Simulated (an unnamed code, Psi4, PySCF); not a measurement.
C$_{3}$H$_{7}$O (SMILES CC(C)=[OH+]), charge +1, singlet, geometry from GFN2-xTB. Base run: BHANDHLYP/STO-3G (PySCF).

Geometry (Å):
```xyz
11

C      1.2695    -0.5158     0.4235
C      0.0091     0.0560    -0.0413
C     -1.2676    -0.5438     0.3369
O      0.0861     1.0899    -0.7730
H      1.1803    -0.9539     1.4160
H      1.5421    -1.3387    -0.2478
H      2.0795     0.2106     0.3768
H     -2.0893    -0.2583    -0.3195
H     -1.5212    -0.2023     1.3478
H     -1.1987    -1.6289     0.4090
H     -0.7476     1.4734    -1.1127
```
Charge +1, spin multiplicity 1.
All else is at PySCF's defaults.

The same geometry, method and basis name were run in the unnamed code and Psi4 and PySCF, at each program's defaults and at the settings that a row names. The base is PySCF at its defaults. Differences at the defaults can come from grids, fitting, cores and function types together.

| code and settings | ΔE vs base (µEh) | basis functions | E (Eh) | SCF cycles |
|---|---|---|---|---|
| PySCF, defaults (exact integrals, its default grid, spherical functions) | 0.0 | 27 | -190.95411 | 9 |
| Psi4, defaults (density fitting with its default set, its default grid, spherical functions) | -898 | 27 | -190.95500 | 8 |
| unnamed code, defaults (factorised integrals, its default grid, spherical functions) | 3.7 | 27 | -190.95410 | - |
| PySCF, density fitting with def2-universal-jkfit | -894 | 27 | -190.95500 | 9 |
| PySCF, fine grid | -2.5 | 27 | -190.95411 | 9 |
| Psi4, exact integrals, spherical functions, fine grid | -2.2 | 27 | -190.95411 | 11 |
| unnamed code, high accuracy | -2.4 | 27 | -190.95411 | - |
